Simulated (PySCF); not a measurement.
An unknown is described by computed data only.

Formula: C4GeN4.

* UV, first state: lowest singlet excitation: 6.69 eV (185 nm, f = 0.000) [TDDFT PBE0/def2-SVPD]
* Dipole: 0.00 D by symmetry (numerical residue 0.03 D) [PBE0/def2-SVPD]
* Rotational structure: rotational constants A, B, C: 1.092, 1.089, 1.087 GHz [PBE0-D3(BJ)/def2-SVP]
* NMR, other nuclei: isotropic shieldings of nuclei other than C and H, by class: -123 (4 N), 1586 (1 Ge) ppm [GIAO B3LYP/pcSseg-2]
* 13C NMR: chemical shifts (computed TMS as zero) by class: 114.5 (4 C) ppm [GIAO B3LYP/pcSseg-2]
* Triplet: lowest triplet excitation (Tamm–Dancoff): 5.56 eV [TDA PBE0/def2-SVPD]
* Couplings: largest of the computed one-bond spin–spin couplings (means over like bonds): 15N–13C -11.4 (×4) Hz [B3LYP/pcJ-1 (pcSseg-1 on Ge)]
* Polarisability: 82.2 au [PBE0/def2-SVPD]

Gas-phase values; electronic properties from PySCF, density fitting. Levels stand in brackets. Geometry: PBE0-D3(BJ)/def2-SVP; no solvent, vibrations or thermal averaging. The calculation is non-relativistic and has no spin–orbit coupling, an omission that weighs most on germanium. Each NMR value is the plain mean over a class of atoms that symmetry, rotation or inversion makes alike.

Q: Give a SMILES that accounts for the data.

A: Numbering: `[N:1]#[C:2][Ge:3]([C:4]#[N:5])([C:6]#[N:7])[C:8]#[N:9]`. 4 carbons fall into 1 class: cyano carbon [C2/C4/C6/C8] (114.5 ppm, 4 C). The other shieldings belong to: -123 ppm, cyano nitrogen [N1/N5/N7/N9]; 1586 ppm, germanium bonded to 4 C [Ge3]. The couplings run between: -11.4 Hz, cyano nitrogen [N1] and cyano carbon [C2] (with 3 like pairs). The vanishing dipole is forced by symmetry. The optimised geometry has point group Td and is a spherical top (the spread among constants that symmetry makes equal is optimisation noise). Structure: `N#[C][Ge]([C]#N)([C]#N)[C]#N`. The assignments are read from this structure; whether some other isomer fits the data as well wasn't checked. NMR values of atoms bound to Ge lack the spin–orbit term that these neighbours bring.

Run times: 4 timed runs behind this (inputs of 9 atoms) took 72 s to 2.9 min of wall time each, on one thread (processor not recorded). Of these: B3LYP/pcSseg-2 NMR shielding, 72 s; PBE0-D3(BJ)/def2-SVP geometry optimisation, 77 s; TDDFT PBE0/def2-SVPD, 2.9 min. This isn't a like-for-like benchmark.
